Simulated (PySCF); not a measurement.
H4FGaS (SMILES S.[F][GaH2]), singlet, at a GFN2-xTB geometry (such geometries of metal compounds can be far from the true shape); BLYP/6-31G, TDA (PySCF).

Input for PySCF:
```python
from pyscf import gto, scf, dft, tdscf

mol = gto.Mole()
mol.atom = '''
    Ga    0.755697    0.218595   -0.214781
    H     1.497124    0.824491    0.986218
    H     1.319414   -0.801375   -1.216347
    F    -0.444013    1.298334   -0.917527
    S    -1.172590   -1.092284    0.889569
    H    -1.710337    0.084941    1.214117
    H    -1.775242   -1.092974   -0.301127
'''
mol.basis = '6-31g'
mol.charge = 0
mol.spin = 0
mol.verbose = 3
mol.build()

mf = dft.RKS(mol)
mf.xc = 'blyp'
mf.kernel()
td = mf.TDA()
td.nstates = 15
td.kernel()
td.analyze()
```

### Question
Predict the main parts of the log of this PySCF run.

### Answer

```
converged SCF energy = -2424.93966900412
Excitation energies (eV)
[5.56416625 5.60087508 6.2836828  6.3345025  6.44920382 6.99508421
 7.09532846 7.12062186 7.18607301 7.20825908 7.29697059 7.57835309
 7.66465115 7.71900286 7.97070604]

** Singlet excitation energies and oscillator strengths **
Excited State   1:      5.56417 eV    222.83 nm  f=0.0011
Excited State   2:      5.60088 eV    221.37 nm  f=0.0060
Excited State   3:      6.28368 eV    197.31 nm  f=0.0003
Excited State   4:      6.33450 eV    195.73 nm  f=0.0014
Excited State   5:      6.44920 eV    192.25 nm  f=0.0242
Excited State   6:      6.99508 eV    177.24 nm  f=0.0178
Excited State   7:      7.09533 eV    174.74 nm  f=0.0036
Excited State   8:      7.12062 eV    174.12 nm  f=0.0028
Excited State   9:      7.18607 eV    172.53 nm  f=0.0097
Excited State  10:      7.20826 eV    172.00 nm  f=0.0091
Excited State  11:      7.29697 eV    169.91 nm  f=0.0499
Excited State  12:      7.57835 eV    163.60 nm  f=0.0012
Excited State  13:      7.66465 eV    161.76 nm  f=0.0485
Excited State  14:      7.71900 eV    160.62 nm  f=0.0636
Excited State  15:      7.97071 eV    155.55 nm  f=0.0361
```
